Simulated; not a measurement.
Results of a calculation; reference values are marked as such.
Question: Th7+, configuration [Hg] 6p3. Code: a radial shooting solver on a logarithmic mesh with Libxc functionals. Model: non-relativistic Kohn-Sham, PBE, spin-polarised, spherical densities, point nucleus; open shells are filled with parallel spins first (spin-orbit coupling, left out, can overturn this in heavy ions); relativity is left out, which matters for an element this heavy. Some entries of the table are withheld. Estimate them.

orbital,occ.,eigenvalue (eV),r(max) (bohr)
1s up,1,-96041.75,0.01116
1s down,1,-96041.62,0.01116
2s up,1,-16639.62,0.06041
2s down,1,-16639.55,0.06041
2p up,3,-16087.55,0.04676
2p down,3,-16087.44,0.04676
3s up,1,-4217.422,0.1635
3s down,1,-4217.343,0.1635
3p up,3,-3948.967,0.1533
3p down,3,-3948.868,0.1533
3d up,5,-3447.554,0.1196
3d down,5,-3447.459,0.1196
4s up,1,-1107.355,0.3578
4s down,1,-1107.208,0.3578
4p up,3,-984.6541,0.3548
4p down,3,-984.4948,0.3548
4d up,5,-756.3262,0.3427
4d down,5,-756.1599,0.3428
4f up,7,-441.3220,0.2928
4f down,7,-441.1534,0.2928
5s up,1,-301.6895,0.7424
5s down,1,-301.2895,0.7427
5p up,3,-255.0598,(1)
5p down,3,-254.6324,(2)
5d up,5,-174.0731,0.8300
5d down,5,-173.4670,0.8299
6s up,1,-106.5686,1.545
6s down,1,-103.4395,1.533
6p up,3,-91.5196,1.656
6p down,0,-88.3096,1.648

Answer: 
(1) 5p up r(max) (bohr): 0.7671
(2) 5p down r(max) (bohr): 0.7674

Time and hardware: the run behind this needed 0.22 s of wall time on one thread (processor not recorded).
